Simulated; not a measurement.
`C=CC[SiH2]F` + H₂O → `O[SiH2]F` + `C=CC` at 600 K and 1 bar (formal hydrolysis of the Si–C bond).

Calculated with an electronic-structure code (gas phase, PBE0-D4/def2-TZVP geometries, no zero-point term in ΔE). CBS: MP2 limit from def2 TZ/QZ plus the TZ coupled-cluster correction, frozen cores. This one scheme is used for every species. One conformer a species, not always the lowest.

| species | CCSD(T)/CBS energy (Eh) | H − E (kJ/mol) | S (J/(mol·K)) |
| --- | --- | --- | --- |
| `C=CC[SiH2]F` | -507.28845 | 300.1 | 437.9 |
| H₂O | -76.37941 | 76.8 | 212.8 |
| `O[SiH2]F` | -465.96250 | 127.7 | 331.4 |
| `C=CC` | -117.74610 | 248.6 | 323.1 |

H − E and S are ideal-gas, rigid-rotor, harmonic terms from PBE0-D4/def2-TZVP, for one conformer and one mirror image of each species. 1 Eh = 2625.50 kJ/mol, R = 8.31446 J/(mol·K).

By hand: ΔE, ΔH, ΔS and ΔG.

ΔE = (-465.96250) + (-117.74610) − (-507.28845) − (-76.37941) = -0.04074 Eh = -107.0 kJ/mol. Δ(H − E) = 127.7 + 248.6 − 300.1 − 76.8 = -0.6, so ΔH = -107.6 kJ/mol. ΔS = 331.4 + 323.1 − 437.9 − 212.8 = 3.8 J/(mol·K). ΔG = -107.6 − 600 × (3.8)/1000 = -109.9 kJ/mol.

By hand: the equilibrium constant, and the temperature at which ΔG would vanish if ΔH and ΔS stayed fixed.

log₁₀ K = −ΔG/(RT ln 10) = 9.6. ΔH and −TΔS have one sign here, so there is no such temperature. One of them is within its doubt of zero, so this could turn.

The number of gas molecules stays the same, so ΔS is small and ΔH decides. A doubt of 5 kJ/mol in ΔE shifts log₁₀ K by 0.4 here. Other conformers and mirror images would add mixing entropy, several J/(mol·K) or more a flexible species. These are equilibria of isolated gas molecules and say nothing of rates. Largest T1 diagnostic: 0.011 (customary marks: 0.02 for closed shells, 0.045 for open ones).

Wall times of runs on species here (3 to 12 atoms): PBE0-D4/def2-TZVP relaxation (4 runs), 0.8 to 17 s each on 2 threads, plus one NVIDIA H100 GPU for one of the runs; PBE0-D4/def2-TZVP vibrational analysis (4 runs), 0.8 to 81 s each on 2 threads, plus one NVIDIA H100 GPU for one of the runs. The processor was AMD EPYC 7R13 (where recorded). Some hosts and some GPUs were shared, and the program was a development build.
